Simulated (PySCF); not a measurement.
`[C@H]1(F)C=C[C@@H]2C[C@]12Cl`, C6H6ClF

Geometry:
```
atom   x (Å)   y (Å)   z (Å)
  F1   1.966   0.945   1.183
  C2   1.036   0.802   0.176
  C3   1.330  -0.421  -0.653
  C4   0.352  -1.317  -0.590
  C5  -0.784  -0.837   0.224
  C6  -1.447   0.420  -0.298
  C7  -0.362   0.525   0.724
 Cl8  -0.733   1.114   2.326
  H9   1.079   1.737  -0.398
 H10   2.262  -0.514  -1.179
 H11   0.347  -2.279  -1.071
 H12  -1.361  -1.532   0.813
 H13  -2.454   0.625   0.030
 H14  -1.231   0.734  -1.309
```

Theory: PySCF 2.14.0, TDDFT B3LYP/def2-SVPD circular dichroism and optical rotation, one conformer, gas phase. Geometry: GFN2-xTB.

States above about 7.3 eV (minus the energy of the highest occupied orbital) lie near or above the ionisation threshold and depend on the basis.

Problem. Draw the ECD and absorption spectra from the lowest 12 states, each a Gaussian of half-width 0.35 eV at 1/e height.

Solution. 
```tsv
E (eV)	λ (nm)	Δε (L mol⁻¹ cm⁻¹)	ε (L mol⁻¹ cm⁻¹)
5.15	241	-0.46	164
5.25	236	-0.95	343
5.35	232	-1.69	609
5.45	228	-2.56	927
5.55	223	-3.32	1220
5.65	219	-3.72	1400
5.75	216	-3.69	1490
5.85	212	-3.38	1540
5.95	208	-2.97	1640
6.05	205	-2.48	1810
6.15	202	-1.67	1980
6.25	198	-0.14	2070
6.35	195	+2.46	2100
6.45	192	+6.35	2200
6.55	189	+11.52	2530
6.65	186	+17.45	3180
6.75	184	+22.84	4060
6.85	181	+25.82	4920
6.95	178	+24.80	5470
7.05	176	+19.55	5540
7.15	173	+11.54	5190
7.25	171	+3.13	4660
7.35	169	-3.46	4180
7.45	166	-6.99	3830
7.55	164	-7.45	3530
7.65	162	-5.82	3140
```
Δε uses R in velocity form, ε uses f in length form. Only the states computed contribute, so the short-wavelength end is incomplete.

Timing: the PySCF run behind this (14 atoms in its input) needed 1.8 min on one thread of Arm Neoverse V1, with a peak memory of 0.94 GiB. The host was shared, so the time is rough.
